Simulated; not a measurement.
PBE against PBE0 for SnCl3, multiplicity 2. Each level is taken at its own relaxed geometries (where no basis is named, def2-TZVP with def2 ECPs; DFT functionals carry a dispersion term only where D3 is named).

The structure compared is the lowest at PBE0 among those that both levels reach and that pass the checks made (modes over 15 cm⁻¹, clear bonding, no singlet with degenerate open orbitals and, where defined, T1 under 0.022 for singlets or 0.03 for open shells and <S²> within 0.1 of the pure value). Its geometry at PBE0:

```xyz
4

Sn     0.1076     0.5270     0.3262
Cl     2.0978    -0.3803    -0.4821
Cl    -0.9237    -1.0870     1.6563
Cl    -1.2817     0.9403    -1.5004
```
Charge 0, spin multiplicity 2.

```tsv
quantity	PBE	PBE0	PBE − PBE0
mean Cl–Sn bond (Å)	2.367	2.332	+0.035
highest mode (cm⁻¹)	339	366	-27
harmonic zero-point energy (kcal/mol)	1.83	1.99	-0.16
```

The ab initio and DFT runs are unrestricted. Only some starts were tried; other isomers or loose complexes may lie lower. Modes are matched by rank, not by symmetry. 

PBE0 is itself an approximate functional, so these are differences between two approximations. Differences are taken before rounding.
Like structures have the same bonds, angles within 12° and torsions within 30°; open shells and d-metal species must also agree within 0.045 Å and 12 % in the top mode, and such a diatomic may not be both longer by over 0.015 Å and stiffer by over 3 % at one level, to screen out the grossest mismatches of electronic state.
Spin–orbit coupling is left out, which matters for heavy atoms.
Bonds are judged by distance (1.2 times the sum of covalent radii, 1.32 for bridging hydrogen, 1.5 where pieces are held stiffly; atoms across a flat four-ring of two O, N, S or halogen bridges, and doubly bridged s-block atoms, are not joined).
